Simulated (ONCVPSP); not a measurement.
**holmium: ONCV pseudisation with LDA (Perdew-Zunger), scalar-relativistic reference atom.**

holmium (Ho), optimised norm-conserving Vanderbilt (ONCV), made with ONCVPSP 4.0.1 (LDA (Perdew-Zunger), scalar-relativistic). Core [Kr] 4d10, reference 4f11 5s2 5p6 6s2. Waves: 5s+6s: rc 2.50 bohr, ncon 4, nbas 7, qcut 6 1/bohr, 2 projectors; 5p: rc 1.80 bohr, ncon 5, nbas 10, qcut 6.3 1/bohr, 2 projectors, debl 2.8 Ha; d scattering state at 0.31 Ha: rc 2.45 bohr, ncon 5, nbas 10, qcut 3.6 1/bohr, 1 projector; 4f: rc 1.40 bohr, ncon 3, nbas 8, qcut 12.7 1/bohr, 2 projectors, debl 2.4 Ha. Local part: polynomial inside 1.20 bohr (lpopt 2, dvloc0 -1 Ha). Core correction: none.

In the d channel the program set the typed energies aside and used 0.050 Ha.

All-electron outer shells of the reference configuration (LDA (Perdew-Zunger), scalar-relativistic, ld1.x):

```
shell  level (eV)  outermost node (bohr)  outermost maximum (bohr)
   5s      -50.52                   0.61                      1.13
   5p      -26.00                   0.66                      1.29
   6s       -3.95                   1.54                      3.35
   4f       -3.36                      –                      0.52
```

Does the generator finish with these settings?

Yes, a potential is produced and its reference levels are reproduced.

Estimate the cutoffs (Ha) at which the residual kinetic energy of the hardest occupied pseudo-wave falls to 1 and 0.1 mHa per electron.

66 Ha and 73 Ha.

Does the potential have ghost states?

No bound ghost flagged; GHOST(+) flagged for s at 96.5 eV.

Which valence shell sets the plane-wave cutoff?

4f: 66 Ha for 1 mHa per electron, against 16 Ha for 5p.

Tests left out (the all-electron energies of this program are off by 10 to 40 meV for near-neutral 4f atoms).

Time and hardware: the ONCVPSP run behind this needed 6.4 s on one thread (processor not recorded).
